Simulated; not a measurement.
A set of 12 reactions (redistribution), with CCSD(T)/CBS values in kJ/mol:

```tsv
reaction	ΔE
`C[CH2][In]([NH2])[SH]` + `[OH][Al]([F])[SH]` → `[NH2][In]([SH])[SH]` + `C[CH2][Al]([OH])[F]`	5.6
`C#[C][AlH][CH2]C` + `CB(C)[SeH]` → `C[CH2][AlH][SeH]` + `C#CB(C)C`	-35.3
`O[SiH2]N[Si](O)(F)F` + `[BH2][AlH2]` → `B[Si](O)(F)F` + `O[SiH2][NH][AlH2]`	-29.0
`[CH3][AlH][S]C` + `BO[C](=O)[GeH3]` → `C[S][AlH][GeH3]` + `BOC(C)=O`	-41.1
`[AlH2][O][SiH3]` + `C=[C](O)[AlH2]` → `C=C(O)[SiH3]` + `[AlH2][O][AlH2]`	-42.2
`CO[SiH](O)[SiH](O)O` + `CO[SiH3]` → `CO[SiH](O)O[SiH3]` + `C[SiH](O)O`	-276.9
`[CH3][Al]([F])[BH]O` + `CBCCO` → `CBCBO` + `[CH3][Al]([F])[CH2]O`	-67.4
`OB(F)[SiH2]Br` + `BOC` → `BO[SiH2]Br` + `CB(O)F`	-210.3
`[SiH3][CH2][AlH][CH2]Cl` + `CB(C)Cl` → `[SiH3][CH2][AlH][Cl]` + `CB(C)CCl`	-66.8
`CO[SiH](O)[SiH](O)O` + `C[SiH](O)O[SiH2]O` → `C[SiH](O)O[SiH](O)O` + `CO[SiH](O)[SiH2]O`	-20.3
`C#[C][AlH][CH2]C` + `[F][Ge]([F])([F])[I]` → `C[CH2][AlH][I]` + `C#[C][Ge]([F])([F])[F]`	-46.8
`CBO[SiH](O)F` + `CB(C)[SiH3]` → `CBB(C)[SiH3]` + `CO[SiH](O)F`	247.4
```

Program: an electronic-structure code. Geometries: PBE0-D4/def2-TZVP. ΔE: electronic, gas phase. CBS: MP2 limit from def2 TZ/QZ plus the TZ coupled-cluster correction, frozen cores. This one scheme is used for every species. DFT in def2-TZVPP. def2 core potentials past Kr. For Br, Ge, I, In, Se outer-core shells are correlated without core-valence functions, which leaves a few kJ/mol of doubt a bond. Scalar relativity is left out up to krypton. One conformer a species, not always the lowest. Close contacts that the SMILES don't draw, and that count in the energies: Cl···Al 2.48 Å in `[SiH3][CH2][AlH][CH2]Cl`.

Problem. Give the mean, mean absolute and largest difference (level minus CCSD(T)/CBS, kJ/mol) for: PBE-D4, r2SCAN-D4, ωB97M-V, B2PLYP, r2SCAN, PBE0, HF/def2-TZVPP, SCS-MP2/def2-TZVPP, CCSD/def2-TZVPP, CCSD(T)/def2-TZVPP, HF/def2-QZVPP, SCS-MP2/def2-QZVPP, MP2/CBS(def2), CCSD/CBS(def2). (Estimate.)

Solution. Computed: 
| level | mean | mean absolute | largest |
| --- | --- | --- | --- |
| PBE-D4 | 3.7 | 10.9 | 33.3 |
| r2SCAN-D4 | -0.4 | 5.0 | 9.9 |
| ωB97M-V | -0.1 | 2.9 | -6.8 |
| B2PLYP | -0.3 | 2.6 | 6.1 |
| r2SCAN | -0.4 | 4.8 | 9.9 |
| PBE0 | 1.0 | 6.7 | 18.8 |
| HF/def2-TZVPP | -3.8 | 8.6 | -17.3 |
| SCS-MP2/def2-TZVPP | -0.5 | 3.0 | 6.2 |
| CCSD/def2-TZVPP | -0.5 | 1.6 | -4.3 |
| CCSD(T)/def2-TZVPP | 0.5 | 1.4 | -3.2 |
| HF/def2-QZVPP | -3.8 | 8.8 | -18.8 |
| SCS-MP2/def2-QZVPP | -0.8 | 3.3 | -7.8 |
| MP2/CBS(def2) | -1.9 | 4.9 | -12.1 |
| CCSD/CBS(def2) | -0.9 | 1.8 | -4.2 |

The largest T1 diagnostic in the set is 0.015, for `BO[C](=O)[GeH3]` (customary mark 0.02).

CCSD(T)/CBS is a level of theory with its own doubt, and the functionals carry their triple-zeta basis error, so these figures describe this set and don't rank the functionals.

Wall-clock times of runs on species here (5 to 15 atoms): PBE-D4/def2-TZVPP single point (46 runs), 0.7 to 9.5 s each on 2 to 4 threads, plus one NVIDIA H100 GPU for 7 of the runs; r2SCAN-D4/def2-TZVPP single point (46 runs), 1.1 to 13 s each on 2 to 4 threads, plus one NVIDIA H100 GPU for 7 of the runs; wB97M-V/def2-TZVPP single point (46 runs), 2.5 to 27 s each on 2 to 4 threads, plus one NVIDIA H100 GPU for 7 of the runs; MP2/def2-QZVPP single point (45 runs), 4.2 to 47 s each on 2 to 4 threads, plus one NVIDIA H100 GPU for 7 of the runs; CCSD(T)/def2-TZVPP single point (46 runs), 2.7 s to 17 min each on 2 to 4 threads, plus one NVIDIA H100 GPU for 7 of the runs; CCSD(T)/def2-QZVPP single point, 3.7 min on 2 threads. They ran on various AMD EPYC, Arm Neoverse and Intel Xeon processors (where recorded). Some hosts and some GPUs were shared, so the times are rough. The program was a development build.
